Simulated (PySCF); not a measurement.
Someone meant to run CASSCF(8,9)/STO-3G (PySCF) on H3ClO2SSi, singlet, at a GFN2-xTB geometry.

The PySCF input:
```python
from pyscf import gto, scf, mcscf
import numpy

mol = gto.Mole()
mol.atom = '''
    O     0.057108   -0.810598   -1.633328
    Si    0.030396   -0.333457   -0.094607
    O     0.345918   -1.621440    0.831528
    S     1.575415    1.128824    0.161406
    Cl   -1.786102    0.433674    0.355383
    H    -0.125110   -1.715120   -1.877926
    H     0.485580   -1.547790    1.771924
    H     1.146875    1.953966   -0.779102
'''
mol.basis = 'sto-3g'
mol.charge = 0
mol.spin = 0
mol.verbose = 4
mol.build()

mf = scf.RHF(mol)
mf.kernel()
mc = mcscf.CASSCF(mf, 41, 8)
mc.fix_spin_(ss=0.0)
mc.kernel()
occ = numpy.linalg.eigvalsh(mc.fcisolver.make_rdm1(mc.ci, mc.ncas, mc.nelecas))[::-1]
ss = mc.fcisolver.spin_square(mc.ci, mc.ncas, mc.nelecas)[0]
print('natural occupations', occ.round(4), ' <S^2>', round(ss, 4))
```

Output, abridged:

```

******** <class 'pyscf.scf.hf.RHF'> ********
method = RHF
initial guess = minao
damping factor = 0
level_shift factor = 0
DIIS = <class 'pyscf.scf.diis.CDIIS'>
diis_start_cycle = 1
diis_space = 8
diis_damp = 0
SCF conv_tol = 1e-09
SCF conv_tol_grad = None
SCF max_cycles = 50
direct_scf = True
direct_scf_tol = 1e-13
Set gradient conv threshold to 3.16228e-05
Initial guess from minao.
init E= -1282.94256899088
  HOMO = -0.327631125375017  LUMO = 0.105957801504781  gap/eV = 11.79856
cycle= 1 E= -1282.76063573726  delta_E= 0.182  |g|= 0.585  |ddm|= 3.52
  HOMO = -0.254612654919474  LUMO = 0.298960035426141  gap/eV = 15.06348
cycle= 2 E= -1282.88946904001  delta_E= -0.129  |g|= 0.13  |ddm|= 1.08
  HOMO = -0.283915455610541  LUMO = 0.32373357564087  gap/eV = 16.53497
cycle= 3 E= -1282.89577009159  delta_E= -0.0063  |g|= 0.0245  |ddm|= 0.228
  HOMO = -0.292253453028912  LUMO = 0.319160712492899  gap/eV = 16.63743
cycle= 4 E= -1282.89614320358  delta_E= -0.000373  |g|= 0.00309  |ddm|= 0.0658
  HOMO = -0.290734897726534  LUMO = 0.319295223692636  gap/eV = 16.59977
cycle= 5 E= -1282.89615032014  delta_E= -7.12e-06  |g|= 0.000749  |ddm|= 0.00946
  HOMO = -0.290999470409515  LUMO = 0.319473283538643  gap/eV = 16.61181
cycle= 6 E= -1282.8961507735  delta_E= -4.53e-07  |g|= 0.000186  |ddm|= 0.00247
  HOMO = -0.290991778807858  LUMO = 0.319487867611807  gap/eV = 16.61200
cycle= 7 E= -1282.89615080294  delta_E= -2.94e-08  |g|= 4.76e-05  |ddm|= 0.00065
  HOMO = -0.290978599685019  LUMO = 0.319487708787854  gap/eV = 16.61163
cycle= 8 E= -1282.89615080491  delta_E= -1.97e-09  |g|= 1.18e-05  |ddm|= 0.000173
  HOMO = -0.290978422777351  LUMO = 0.319488134705858  gap/eV = 16.61164
cycle= 9 E= -1282.89615080502  delta_E= -1.08e-10  |g|= 2.14e-06  |ddm|= 4.39e-05
  HOMO = -0.290978424390057  LUMO = 0.319487941884451  gap/eV = 16.61164
Extra cycle  E= -1282.89615080502  delta_E= -2.05e-12  |g|= 8.56e-07  |ddm|= 5.15e-06
converged SCF energy = -1282.89615080502
Traceback (most recent call last):
  File "input.py", line 25, in <module>
  File "site-packages/pyscf/mcscf/mc1step.py", line 870, in kernel
  File "site-packages/pyscf/mcscf/casci.py", line 878, in check_sanity
AssertionError
```

Problem. What went wrong, and how is it mended?

Solution. The active space reaches past the basis. The run stops with an error: `AssertionError`. Mend: 9 orbitals.
```diff
 mf.kernel()
-mc = mcscf.CASSCF(mf, 41, 8)
+mc = mcscf.CASSCF(mf, 9, 8)
 mc.fix_spin_(ss=0.0)
```
The mended run converges to -1282.96134 Eh.
